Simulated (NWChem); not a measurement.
System: C4H8NO, doublet; SMILES O1CC[N]CC1

Input file for NWChem:

```
start job
memory heap 200 mb stack 900 mb global 1100 mb
geometry units angstroms
  C      1.279739     0.526719     0.054211
  C      0.900821    -0.901702     0.466586
  O     -0.230203    -1.393132    -0.226423
  C     -1.112623    -0.384259    -0.675768
  C     -1.046402     0.889992     0.176239
  N      0.241456     1.462164     0.238473
  H      2.163038     0.872988     0.601571
  H      1.555106     0.515093    -1.015350
  H      1.717023    -1.601300     0.267141
  H      0.694586    -0.900311     1.548457
  H     -0.861551    -0.113423    -1.713358
  H     -2.115670    -0.819088    -0.660857
  H     -1.748115     1.646220    -0.191781
  H     -1.365619     0.635378     1.202493
end
basis spherical
  * library def2-svp
end
dft
  odft
  mult 2
  xc pbe0
  iterations 150
end
driver
  maxiter 120
end
task dft optimize
```

Excerpt of the output:

```
             Northwest Computational Chemistry Package (NWChem) 7.3.0
             --------------------------------------------------------

 C1  symmetry detected

                             Geometry "geometry" -> ""
                             -------------------------

 Output coordinates in angstroms (scale by  1.889725989 to convert to a.u.)

  No.       Tag          Charge          X              Y              Z
 ---- ---------------- ---------- -------------- -------------- --------------
    1 C                    6.0000     1.13054173    -0.72780455     0.32689283
    2 C                    6.0000     1.14132608     0.65923448    -0.32887007
    3 O                    8.0000     0.00330691     1.43247845    -0.00025729
    4 C                    6.0000    -1.13764137     0.66556787     0.32911468
    5 C                    6.0000    -1.13455780    -0.72152390    -0.32661673
    6 N                    7.0000    -0.00341131    -1.49860678    -0.00030103
    7 H                    1.0000     2.02804367    -1.29612642     0.06001678
    8 H                    1.0000     1.15706931    -0.59122550     1.42259596
    9 H                    1.0000     2.01352807     1.23903275    -0.01502456
   10 H                    1.0000     1.18556240     0.51938659    -1.42041274
   11 H                    1.0000    -1.18265328     0.52599116     1.42066155
   12 H                    1.0000    -2.00661247     1.25019135     0.01525725
   13 H                    1.0000    -2.03519970    -1.28484955    -0.05972905
   14 H                    1.0000    -1.16032595    -0.58482383    -1.42232387

 Effective nuclear repulsion energy (a.u.)     253.6898373413

                                Z-matrix (autoz)
                                --------

 Units are Angstrom for bonds and degrees for angles

      Type          Name      I     J     K     L     M      Value
      ----------- --------  ----- ----- ----- ----- ----- ----------
    1 Stretch                  1     2                       1.53428
    2 Stretch                  1     6                       1.40962
    3 Stretch                  1     7                       1.09532
    4 Stretch                  1     8                       1.10450
    5 Stretch                  2     3                       1.41456
    6 Stretch                  2     9                       1.09334
    7 Stretch                  2    10                       1.10135
    8 Stretch                  3     4                       1.41365
    9 Stretch                  4     5                       1.53428
   10 Stretch                  4    11                       1.10135
   11 Stretch                  4    12                       1.09334
   12 Stretch                  5     6                       1.41061
   13 Stretch                  5    13                       1.09532
   14 Stretch                  5    14                       1.10450
   15 Bend                     1     2     3               112.90648
   16 Bend                     1     2     9               111.24311
   17 Bend                     1     2    10               108.00439
   18 Bend                     1     6     5               113.42371
   19 Bend                     2     1     6               113.62721
   20 Bend                     2     1     7               111.04936
   21 Bend                     2     1     8               108.18247
   22 Bend                     2     3     4               114.00943
   23 Bend                     3     2     9               106.57207
   24 Bend                     3     2    10               109.38788
   25 Bend                     3     4     5               112.90843
   26 Bend                     3     4    11               109.43017
   27 Bend                     3     4    12               106.52885
   28 Bend                     4     5     6               113.62691
   29 Bend                     4     5    13               111.04947
   30 Bend                     4     5    14               108.18245
   31 Bend                     5     4    11               108.00434
   32 Bend                     5     4    12               111.24308
   33 Bend                     6     1     7               108.59498
   34 Bend                     6     1     8               108.49387
   35 Bend                     6     5    13               108.64316
   36 Bend                     6     5    14               108.44387
   37 Bend                     7     1     8               106.63010
   38 Bend                     9     2    10               108.65015
   39 Bend                    11     4    12               108.65010
   40 Bend                    13     5    14               106.63011
   41 Torsion                  1     2     3     4         -26.34181
   42 Torsion                  1     6     5     4         -26.66514
   43 Torsion                  1     6     5    13        -150.81306
   44 Torsion                  1     6     5    14          93.66147
   45 Torsion                  2     1     6     5         -26.76936
   46 Torsion                  2     3     4     5         -26.43076
   47 Torsion                  2     3     4    11          93.89311
   48 Torsion                  2     3     4    12        -148.82304
   49 Torsion                  3     2     1     6          57.74916
   50 Torsion                  3     2     1     7        -179.47906
   51 Torsion                  3     2     1     8         -62.78836
   52 Torsion                  3     4     5     6          57.74014
   53 Torsion                  3     4     5    13        -179.42469
   54 Torsion                  3     4     5    14         -62.73394
   55 Torsion                  4     3     2     9        -148.76272
   56 Torsion                  4     3     2    10          93.95144
   57 Torsion                  5     6     1     7        -150.88089
   58 Torsion                  5     6     1     8          93.59258
   59 Torsion                  6     1     2     9         177.51618
   60 Torsion                  6     1     2    10         -63.33300
   61 Torsion                  6     5     4    11         -63.39640
   62 Torsion                  6     5     4    12         177.45290
   63 Torsion                  7     1     2     9         -59.71204
   64 Torsion                  7     1     2    10          59.43878
   65 Torsion                  8     1     2     9          56.97866
   66 Torsion                  8     1     2    10         176.12947
   67 Torsion                 11     4     5    13          59.43877
   68 Torsion                 11     4     5    14         176.12953
   69 Torsion                 12     4     5    13         -59.71193
   70 Torsion                 12     4     5    14          56.97882

                           NWChem Geometry Optimization
                           ----------------------------

 maximum gradient threshold         (gmax) =   0.000450
 rms gradient threshold             (grms) =   0.000300
 maximum cartesian step threshold   (xmax) =   0.001800
 rms cartesian step threshold       (xrms) =   0.001200
 fixed trust radius                (trust) =   0.300000
 source of zmatrix                         =   autoz

          -------------------
          Energy Minimization
          -------------------

 Using diagonal initial Hessian
 Scaling for Hessian diagonals: bonds = 1.00  angles = 0.25  torsions = 0.10

          --------
          Step   0

                                 NWChem DFT Module
                                 -----------------

 Summary of "ao basis" -> "ao basis" (spherical)
 ------------------------------------------------------------------------------
       Tag                 Description            Shells   Functions and Types
 ---------------- ------------------------------  ------  ---------------------
 C                          def2-svp                 6       14   3s2p1d
 O                          def2-svp                 6       14   3s2p1d
 N                          def2-svp                 6       14   3s2p1d
 H                          def2-svp                 3        5   2s1p

            General Information
            -------------------
          SCF calculation type: DFT
          Wavefunction type:  spin polarized.
          No. of atoms     :    14
          No. of electrons :    47
           Alpha electrons :    24
            Beta electrons :    23
          Charge           :     0
          Spin multiplicity:     2
          Use of symmetry is: off; symmetry adaption is: off
          Maximum number of iterations: 150
          AO basis - number of functions:   124
                     number of shells:    60
          Convergence on energy requested:  1.00D-06
          Convergence on density requested:  1.00D-05
          Convergence on gradient requested:  5.00D-04

              XC Information
              --------------
                         PBE0 Method XC Functional
                     Hartree-Fock (Exact) Exchange  0.250
          PerdewBurkeErnzerhof Exchange Functional  0.750
            Perdew 1991 LDA Correlation Functional  1.000 local
           PerdewBurkeErnz. Correlation Functional  1.000 non-local

[...]

      ----------------------
      Optimization converged
      ----------------------

  Step       Energy      Delta E   Gmax     Grms     Xrms     Xmax
  ---- ---------------- -------- -------- -------- -------- --------
@    5    -286.59112214 -9.2D-07  0.00006  0.00002  0.00068  0.00160
                                     ok       ok       ok       ok

                                Z-matrix (autoz)
                                --------

 Units are Angstrom for bonds and degrees for angles

[...]
```

Level: PBE0/def2-SVP, spin-unrestricted. Not confirmed as a minimum by frequencies.
